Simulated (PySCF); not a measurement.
Input for PySCF:
```python
from pyscf import gto, scf

mol = gto.Mole()
mol.atom = '''
    C     0.27236014   -1.00195734    0.56516932
    C     1.19099687   -0.19044326   -0.01759859
    N     0.51940717    0.85249222   -0.56329251
    C    -0.75970702    0.68408123   -0.32290162
    N    -0.96357796   -0.45087572    0.37351811
    H     2.25307636   -0.28200407   -0.07977545
    H    -1.53106846    1.35703366   -0.63791490
    H    -1.83471236   -0.83642890    0.69809648
'''
mol.basis = '6-31g*'
mol.spin = 1
mol.verbose = 3
mol.build()

mf = scf.UHF(mol)
mf = mf.density_fit(auxbasis='def2-universal-jkfit')
mf.kernel()
mf.analyze()
```

Problem. What does this run give for the nuclear repulsion energy, HOMO energy, total energy?

Solution. 
| Property | Result |
|---|---|
| nuclear repulsion energy | 155.8886 Eh |
| HOMO energy | -8.63 eV |
| total energy | -6099.5250 eV |

These values belong to the state on which the SCF converged, which isn't shown to be the lowest.
